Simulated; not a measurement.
A nudged elastic band was laid between two geometries of ClGeH3O2 (7 atoms, charge 0, multiplicity 1).

Computed with RKS PBE-D4/def2-SVP.

```json
{"movable images": "9", "climbing image": "yes", "spring": "5.0 eV/Å²", "optimiser": "quadratic models (default)", "start path": "through a guess of the saddle point", "force threshold": "0.05 eV/Å", "iteration limit": "60", "end points": "relaxed"}
```

Initial state:

```xyz
7
Properties=species:S:1:pos:R:3
Ge 0.035 -0.078 0.467
H -0.149 -0.017 1.992
O 1.729 0.089 -0.078
H 2.033 -0.751 -0.472
O -0.919 1.265 -0.201
H -0.714 1.395 -1.147
Cl -0.641 -2.008 -0.306
```

Final state:

```xyz
7
Properties=species:S:1:pos:R:3
Ge -0.928 0.124 0.672
H 1.693 -0.379 1.583
O 1.431 0.049 0.743
H 1.392 -0.701 0.096
O -1.012 1.399 -0.599
H -0.741 1.062 -1.476
Cl -0.462 -1.660 -0.766
```

Which bonds break or form, and what moves?

Bonds broken: Ge1–H2, Ge1–O3. Bonds formed: H2–O3. ClGeH3O2 becomes ClGeHO + H2O.

Give the energies along the band, and the barrier.

The forces met the threshold. The highest image is number 5 of 0 to 10, 194.6 kJ/mol above the first end and 187.8 kJ/mol above the last; the last end lies 6.8 kJ/mol above the first. A vibrational analysis at the climbing image gives one clearly imaginary mode, 1162i cm⁻¹: a first-order saddle point. The orbitals stay closed-shell, which can raise the energy where a bond breaks towards radicals; this wasn't checked here.

```csv
image,path coordinate (Å),energy (kJ/mol),Ge1–H2 (Å),Ge1–O3 (Å),H2–O3 (Å)
0,0.00,0.0,1.54,1.79,2.80
1,0.40,1.2,1.54,1.79,2.80
2,0.79,5.8,1.54,1.78,2.70
3,1.19,42.3,1.54,1.79,2.36
4,1.58,131.3,1.54,1.84,1.94
5,1.98,194.6,1.62,1.99,1.52
6,2.33,122.4,1.80,2.13,1.15
7,2.68,41.1,2.17,2.33,0.99
8,3.04,19.5,2.53,2.39,0.98
9,3.39,9.9,2.75,2.38,0.98
10,3.75,6.8,2.82,2.36,0.98
```

What is the geometry of the highest image?


```xyz
7
Properties=species:S:1:pos:R:3:forces:R:3
Ge -0.292 -0.021 0.539 -0.01 0.01 0.00
H 0.926 -0.090 1.601 0.00 0.01 0.00
O 1.679 0.055 0.289 0.01 0.00 -0.02
H 2.028 -0.829 0.038 -0.01 0.00 0.01
O -0.947 1.406 -0.321 0.01 -0.03 0.01
H -1.163 1.171 -1.246 0.00 0.01 0.00
Cl -0.857 -1.798 -0.646 0.00 0.00 -0.01
```

What are the harmonic wavenumbers there?

1162i, 131, 151, 208, 241, 301, 383, 526, 654, 676, 822, 905, 1837, 3627, 3681 cm⁻¹.

Time of the run: 2.3 min on 2 threads of AMD EPYC 7R43 64-Core Processor (Zen 3), with other jobs on the host, peak memory 0.15 GiB.
